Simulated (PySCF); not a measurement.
C₂H₅O₂, charge +1, triplet, geometry from GFN2-xTB of the parent state (a state made from the parent by changing its charge; the spin is typed, not shown lowest); PySCF with MP2/def2-SV(P).

PySCF was given this input:
```python
from pyscf import gto, scf, mp

mol = gto.Mole()
mol.atom = '''
    O     1.418045   -0.014869    0.725216
    C     0.839682   -0.327337   -0.393728
    C    -0.760296   -0.438107   -0.183920
    O    -1.327442    0.778304    0.086944
    H     0.979204    0.409820   -1.214570
    H     1.088606   -1.350541   -0.748511
    H    -0.936806   -1.079162    0.679755
    H    -1.144424   -0.892227   -1.105899
    H    -1.187717    1.397299   -0.642170
'''
mol.basis = 'def2-sv(p)'
mol.charge = 1
mol.spin = 2
mol.verbose = 4
mol.build()

mf = scf.UHF(mol)
mf.kernel()

pt = mp.MP2(mf)
pt.kernel()
print('E(MP2) = %.10f' % pt.e_tot)
mf.analyze()
```

Problem. What does PySCF print? Leave out banner, timings and long lists.

Solution. 
```
PySCF version 2.14.0

[INPUT] verbose = 4
[INPUT] num. atoms = 9
[INPUT] num. electrons = 32
[INPUT] charge = 1
[INPUT] spin (= nelec alpha-beta = 2S) = 2
[INPUT] symmetry False subgroup None
[INPUT] Mole.unit = angstrom
[INPUT] Symbol           X                Y                Z      unit          X                Y                Z       unit  Magmom
[...]
nuclear repulsion = 124.490194143326
number of shells = 34
number of NR pGTOs = 116
number of NR cGTOs = 66
basis = def2-sv(p)
ecp = {}

******** <class 'pyscf.scf.uhf.UHF'> ********
method = UHF
initial guess = minao
damping factor = 0
level_shift factor = 0
DIIS = <class 'pyscf.scf.diis.CDIIS'>
diis_start_cycle = 1
diis_space = 8
diis_damp = 0
SCF conv_tol = 1e-09
SCF conv_tol_grad = None
SCF max_cycles = 50
direct_scf = True
direct_scf_tol = 1e-13
number electrons alpha = 17  beta = 15
Set gradient conv threshold to 3.16228e-05
init E= -228.509066392

cycle= 1 E= -227.470441409539  delta_E= 1.04  |g|= 0.633  |ddm|= 1.94
cycle= 2 E= -227.617785490503  delta_E= -0.147  |g|= 0.536  |ddm|= 0.842
cycle= 3 E= -227.731873020927  delta_E= -0.114  |g|= 0.0989  |ddm|= 0.393
cycle= 4 E= -227.747629879184  delta_E= -0.0158  |g|= 0.0622  |ddm|= 0.165
cycle= 5 E= -227.753194439867  delta_E= -0.00556  |g|= 0.024  |ddm|= 0.107
cycle= 6 E= -227.754396924441  delta_E= -0.0012  |g|= 0.0151  |ddm|= 0.0508
cycle= 7 E= -227.754698252042  delta_E= -0.000301  |g|= 0.00881  |ddm|= 0.0246
cycle= 8 E= -227.754910710173  delta_E= -0.000212  |g|= 0.00736  |ddm|= 0.0227
cycle= 9 E= -227.755142561188  delta_E= -0.000232  |g|= 0.00615  |ddm|= 0.027
cycle= 10 E= -227.755504136726  delta_E= -0.000362  |g|= 0.00462  |ddm|= 0.0512
cycle= 11 E= -227.755772637167  delta_E= -0.000269  |g|= 0.00231  |ddm|= 0.0632
cycle= 12 E= -227.755797425931  delta_E= -2.48e-05  |g|= 0.00203  |ddm|= 0.00895
cycle= 13 E= -227.755826775404  delta_E= -2.93e-05  |g|= 0.000705  |ddm|= 0.0273
cycle= 14 E= -227.75582712401  delta_E= -3.49e-07  |g|= 0.000508  |ddm|= 0.00452
cycle= 15 E= -227.755828118753  delta_E= -9.95e-07  |g|= 0.000177  |ddm|= 0.00421
cycle= 16 E= -227.755828197327  delta_E= -7.86e-08  |g|= 7.99e-05  |ddm|= 0.000573
cycle= 17 E= -227.755828209037  delta_E= -1.17e-08  |g|= 4.65e-05  |ddm|= 0.000161
cycle= 18 E= -227.755828215668  delta_E= -6.63e-09  |g|= 2.41e-05  |ddm|= 0.00021
cycle= 19 E= -227.755828217544  delta_E= -1.88e-09  |g|= 1.01e-05  |ddm|= 0.000102
cycle= 20 E= -227.755828217922  delta_E= -3.78e-10  |g|= 5.35e-06  |ddm|= 4.14e-05
Extra cycle  E= -227.755828217977  delta_E= -5.51e-11  |g|= 3.95e-06  |ddm|= 7.94e-06
converged SCF energy = -227.755828217977  <S^2> = 2.0419582  2S+1 = 3.0278429

******** <class 'pyscf.mp.ump2.UMP2'> ********
nocc = (np.int64(17), np.int64(15)), nmo = (66, 66)
E(UMP2) = -228.328403457115  E_corr = -0.572575239137624
E(SCS-UMP2) = -228.312901512067  E_corr = -0.557073294089639
E_corr(same-spin) = -0.15001960716405
E_corr(oppo-spin) = -0.422555631973574
E(MP2) = -228.3284034571
**** SCF Summaries ****
Total Energy =                        -227.755828217976955
Nuclear Repulsion Energy =             124.490194143325525
One-electron Energy =                 -549.315402015152131
Two-electron Energy =                  197.069379653849637
Two-electron Coulomb Energy =          225.313956406849968
DFT Exchange-Correlation Energy =      -28.244576753000331
**** MO energy ****
                             alpha | beta                alpha | beta
[...]
To work with the spin densities directly, `use mulliken_meta_spin()` only printing them here.

 ** Mulliken spin pop alpha/beta on meta-lowdin orthogonal AOs **
 ** Mulliken Spin Density (per AO)  **
spin_pop of  0 O 1s       -0.00001
spin_pop of  0 O 2s        0.04127
spin_pop of  0 O 3s       -0.00013
spin_pop of  0 O 2px       0.55089
spin_pop of  0 O 2py       0.85723
spin_pop of  0 O 2pz       0.16272
spin_pop of  0 O 3px       0.00397
spin_pop of  0 O 3py       0.00466
spin_pop of  0 O 3pz       0.00246
spin_pop of  0 O 3dxy      0.00009
spin_pop of  0 O 3dyz      0.00019
spin_pop of  0 O 3dz^2    -0.00017
spin_pop of  0 O 3dxz      0.00001
spin_pop of  0 O 3dx2-y2   -0.00008
spin_pop of  1 C 1s        0.00000
spin_pop of  1 C 2s       -0.03429
spin_pop of  1 C 3s        0.00020
spin_pop of  1 C 2px       0.01029
spin_pop of  1 C 2py      -0.05193
spin_pop of  1 C 2pz      -0.04924
spin_pop of  1 C 3px       0.00169
spin_pop of  1 C 3py       0.00174
spin_pop of  1 C 3pz      -0.00037
spin_pop of  1 C 3dxy     -0.00008
spin_pop of  1 C 3dyz      0.00145
spin_pop of  1 C 3dz^2     0.00034
spin_pop of  1 C 3dxz     -0.00050
spin_pop of  1 C 3dx2-y2    0.00172
spin_pop of  2 C 1s       -0.00000
spin_pop of  2 C 2s        0.01707
spin_pop of  2 C 3s        0.00032
spin_pop of  2 C 2px       0.17873
spin_pop of  2 C 2py       0.00637
spin_pop of  2 C 2pz       0.00145
spin_pop of  2 C 3px       0.00151
spin_pop of  2 C 3py       0.00004
spin_pop of  2 C 3pz       0.00001
spin_pop of  2 C 3dxy     -0.00007
spin_pop of  2 C 3dyz      0.00005
spin_pop of  2 C 3dz^2     0.00027
spin_pop of  2 C 3dxz      0.00007
spin_pop of  2 C 3dx2-y2    0.00121
spin_pop of  3 O 1s       -0.00000
spin_pop of  3 O 2s        0.00302
spin_pop of  3 O 3s       -0.00000
spin_pop of  3 O 2px       0.06599
spin_pop of  3 O 2py      -0.00266
spin_pop of  3 O 2pz       0.00201
spin_pop of  3 O 3px       0.00049
spin_pop of  3 O 3py       0.00009
spin_pop of  3 O 3pz      -0.00000
spin_pop of  3 O 3dxy     -0.00005
spin_pop of  3 O 3dyz     -0.00000
spin_pop of  3 O 3dz^2    -0.00000
spin_pop of  3 O 3dxz     -0.00001
spin_pop of  3 O 3dx2-y2   -0.00010
spin_pop of  4 H 1s        0.09807
spin_pop of  4 H 2s        0.00134
spin_pop of  5 H 1s        0.10940
spin_pop of  5 H 2s        0.00171
spin_pop of  6 H 1s       -0.00640
spin_pop of  6 H 2s       -0.00018
spin_pop of  7 H 1s        0.01893
spin_pop of  7 H 2s        0.00021
spin_pop of  8 H 1s       -0.00297
spin_pop of  8 H 2s       -0.00003
 ** Mulliken Spin Density (per atom)  **
spin density of  0 O =      1.62311
spin density of  1 C =     -0.11898
spin density of  2 C =      0.20702
spin density of  3 O =      0.06877
spin density of  4 H =      0.09941
spin density of  5 H =      0.11111
spin density of  6 H =     -0.00658
spin density of  7 H =      0.01915
spin density of  8 H =     -0.00300
 ** Mulliken pop alpha/beta on meta-lowdin orthogonal AOs **
 ** Mulliken pop       alpha | beta **
In total            17.00000 | 15.00000
 ** Mulliken atomic charges   ( Nelec_alpha | Nelec_beta ) **
charge of  0O =      0.27370  (     4.67470      3.05160 )
charge of  1C =      0.03078  (     2.92512      3.04410 )
charge of  2C =      0.16464  (     3.02119      2.81417 )
charge of  3O =     -0.45395  (     4.26136      4.19259 )
charge of  4H =      0.18115  (     0.45913      0.35972 )
charge of  5H =      0.19326  (     0.45892      0.34781 )
charge of  6H =      0.14286  (     0.42528      0.43186 )
charge of  7H =      0.13179  (     0.44368      0.42453 )
charge of  8H =      0.33578  (     0.33061      0.33361 )

WARN: System has nonzero charge 1; the dipole moment is origin-dependent.
Location of origin: [0. 0. 0.]

Dipole moment(X, Y, Z, Debye):  2.69355, -1.52763, -2.86885
```
